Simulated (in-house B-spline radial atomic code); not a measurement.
Inner levels of moscovium as electrons are removed. A shift is the extra binding of the orbital against the neutral atom ([Rn] 5f14 6d10 7s2 7p1/2(2) 7p3/2(1)). The density at the nucleus is averaged over the nuclear charge. Computed with a radial B-spline atomic code at the basis-set limit: Dirac-Hartree-Fock, jj configuration that fills j = l - 1/2 first, finite nuclei.

For ions that NIST doesn't list, the configuration is carried over from the isoelectronic series.

A number in brackets counts the electrons of a j subshell.

```csv
ion,configuration,shift of 3p1/2 (eV),shift of 3p3/2 (eV),shift of 2p1/2 (eV),radius of 3p1/2 (bohr),radius of 3p3/2 (bohr),radius of 2p1/2 (bohr),Σ<r²> (bohr²),change of density at nucleus (bohr⁻³)
Mc83+,[Ar] 3d10 4s2 4p1/2(2),5897.09,5752.66,6200.27,0.09213,0.11525,0.029272,0.41937,2749.7
Mc84+,[Ar] 3d10 4s2 4p1/2(1),6043.31,5897.53,6375.69,0.092139,0.11508,0.029267,0.37446,-56567.7
Mc85+,[Ar] 3d10 4s2,6190.34,6043.17,6552.32,0.09207,0.11492,0.029262,0.33012,-116930
Mc86+,[Ar] 3d10 4s1,6338.8,6184.46,6725.53,0.091993,0.11476,0.029254,0.28396,-384130
Mc87+,[Ar] 3d10,6487.98,6326.41,6899.78,0.091916,0.11459,0.029246,0.23831,-655066
Mc88+,[Ar] 3d3/2(4) 3d5/2(5),?,?,?,?,?,?,?,?
Mc89+,[Ar] 3d3/2(4) 3d5/2(4),?,?,?,?,?,?,?,?
Mc90+,[Ar] 3d3/2(4) 3d5/2(3),7194.11,6939.33,7766.05,0.091136,0.1134,0.029226,0.19682,-611951
Mc91+,[Ar] 3d3/2(4) 3d5/2(2),?,?,?,?,?,?,?,?
Mc92+,[Ar] 3d3/2(4) 3d5/2(1),7672.3,7354.42,8355.3,0.090615,0.11262,0.029211,0.1704,-582292
Mc93+,[Ar] 3d3/2(4),7913.62,7563.9,8653.45,0.090355,0.11223,0.029204,0.15754,-567185
```

Fill in the row of Mc88+.

shift of 3p1/2 (eV): 6721.87; shift of 3p3/2 (eV): 6529.43; shift of 2p1/2 (eV): 7186.19; radius of 3p1/2 (bohr): 0.091656; radius of 3p3/2 (bohr): 0.11419; radius of 2p1/2 (bohr): 0.029239; Σ<r²> (bohr²): 0.22423; change of density at nucleus (bohr⁻³): -640879.

Fill in the row of Mc89+.

shift of 3p1/2 (eV): 6957.25; shift of 3p3/2 (eV): 6733.73; shift of 2p1/2 (eV): 7474.95; radius of 3p1/2 (bohr): 0.091396; radius of 3p3/2 (bohr): 0.1138; radius of 2p1/2 (bohr): 0.029233; Σ<r²> (bohr²): 0.2104; change of density at nucleus (bohr⁻³): -626506.

Fill in the row of Mc91+.

shift of 3p1/2 (eV): 7432.47; shift of 3p3/2 (eV): 7146.23; shift of 2p1/2 (eV): 8059.51; radius of 3p1/2 (bohr): 0.090875; radius of 3p3/2 (bohr): 0.11301; radius of 2p1/2 (bohr): 0.029219; Σ<r²> (bohr²): 0.18349; change of density at nucleus (bohr⁻³): -597212.

Cost: 12 timed runs behind this took 0.17 to 1.8 s of wall time each (median 0.35 s), on one thread (processor not recorded).
